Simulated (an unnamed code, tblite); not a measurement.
Isomers of Si6C⁻ (doublet), found by a short tight-binding search and relaxed with PBE-D4/def2-SVPD in the unnamed code.

The xTB rows come from tblite. LC-ωPBE has ω = 0.4 bohr⁻¹. Correlated methods freeze 31 core orbitals.

Run but left out: HF/STO-3G, MP2/def2-SVPD, MP2/def2-TZVPD (A: ⟨S²⟩ 0.97 to 1.69, where a pure state has 0.75).

A: At CCSD(T)/def2-SVPD, MP2/def2-TZVPD, LC-ωPBE/def2-TZVPD, PBE-QIDH/def2-TZVPD the charge -1 doublet is spin-contaminated (final ⟨S²⟩ up to 1.03, 0.75 for a pure state). B: At CCSD(T)/def2-SVPD, MP2/def2-TZVPD the charge -1 doublet is spin-contaminated (final ⟨S²⟩ up to 0.91, 0.75 for a pure state). C: At CCSD(T)/def2-SVPD, MP2/def2-TZVPD the charge -1 doublet is spin-contaminated (final ⟨S²⟩ up to 1.01, 0.75 for a pure state). D: At CCSD(T)/def2-SVPD, MP2/def2-TZVPD the charge -1 doublet is spin-contaminated (final ⟨S²⟩ up to 0.88, 0.75 for a pure state).

Other spin states weren't relaxed.

A:

```
atom    x (Å)    y (Å)    z (Å)
  C1  -0.2351  -1.0176  -1.0008
 Si2  -0.3313   1.0019   1.7308
 Si3  -1.8661   2.0265   0.3408
 Si4  -0.2949   0.8308  -0.8950
 Si5   1.1390  -1.2364   0.3918
 Si6  -0.0937  -2.7712  -0.9841
 Si7   1.6823   1.1661   0.4166
```

B:

Cartesian coordinates in Å:
```
C -0.140 -0.998 -0.762
Si 1.280 -0.540 -1.813
Si -1.852 -1.320 -0.215
Si -0.828 0.951 -1.157
Si 1.006 1.032 2.476
Si 1.339 0.705 0.188
Si -0.805 0.169 1.282
```

C:

```xyz
7

C     0.4925    0.7954    0.9780
Si   -0.9880   -0.2258    1.3544
Si   -0.3442   -2.3737    0.2092
Si    1.6886    1.8239    0.0931
Si    1.0942   -0.5425   -0.4502
Si   -0.6180    1.3938   -0.7680
Si   -1.3250   -0.8712   -1.4166
```

D:

Cartesian coordinates in Å:
```
C 0.954 -0.091 -0.777
Si -2.045 -0.513 -0.532
Si 0.935 -0.948 0.954
Si -0.318 0.308 -2.048
Si 2.143 0.981 0.255
Si -1.313 -0.905 1.695
Si -0.356 1.168 0.452
```

Task: Estimate their order by electronic energy at PBE0-D4/def2-TZVPD, counted from the lowest.

Result: C (0.0) < D (0.5) < B (0.8) < A (19.1), in kcal/mol. Gaps under about 2 kJ/mol are ties within the noise of geometry and basis.

Task: Do the other levels pick the same lowest one?

Result: Not GFN2-xTB, HF/def2-SVPD, HF/def2-TZVPD, r2SCAN-D4/def2-TZVPD, PBE-QIDH/def2-TZVPD, CCSD/def2-SVPD, CCSD(T)/def2-SVPD. Energies above each level's lowest (kcal/mol):

```json
{"level": "GFN2-xTB", "A": "0.0", "B": "6.2", "C": "21.0", "D": "4.6"}
{"level": "HF/def2-SVPD", "A": "12.3", "B": "3.0", "C": "5.0", "D": "0.0"}
{"level": "HF/def2-TZVPD", "A": "11.6", "B": "2.3", "C": "4.1", "D": "0.0"}
{"level": "PBE-D4/def2-TZVPD", "A": "16.7", "B": "0.5", "C": "0.0", "D": "0.1"}
{"level": "revPBE-D4/def2-TZVPD", "A": "17.0", "B": "1.8", "C": "0.0", "D": "0.1"}
{"level": "r2SCAN-D4/def2-TZVPD", "A": "17.3", "B": "0.0", "C": "1.5", "D": "1.7"}
{"level": "PBE0-D4/def2-TZVPD", "A": "19.1", "B": "0.8", "C": "0.0", "D": "0.5"}
{"level": "LC-ωPBE/def2-TZVPD", "A": "21.3", "B": "0.8", "C": "0.0", "D": "0.9"}
{"level": "PBE-QIDH/def2-TZVPD", "A": "23.7", "B": "0.0", "C": "0.1", "D": "1.5"}
{"level": "CCSD/def2-SVPD", "A": "15.4", "B": "1.5", "C": "3.5", "D": "0.0"}
{"level": "CCSD(T)/def2-SVPD", "A": "16.0", "B": "0.9", "C": "3.2", "D": "0.0"}
```
Point groups (tolerance 0.1 Å): A not assigned, B Cs, C not assigned, D not assigned. Lower isomers may exist.

Time and hardware: 36 timed runs behind this (inputs of 7 atoms), on 1 to 4 threads of Arm Neoverse V1. For example: revPBE-D4/def2-TZVPD single point in the unnamed code (4 runs), 11 to 12 s each on 4 threads; MP2/def2-TZVPD single point in the unnamed code (4 runs), 20 to 24 s each on 4 threads; r2SCAN-D4/def2-TZVPD single point in the unnamed code (4 runs), 27 to 31 s each on 4 threads; LC-wPBE/def2-TZVPD single point in the unnamed code (4 runs), 27 to 37 s each on 4 threads; CCSD(T)/def2-SVPD single point in the unnamed code (4 runs), 80 to 85 s each on 4 threads. The hosts were shared, and the unnamed code was a development build.
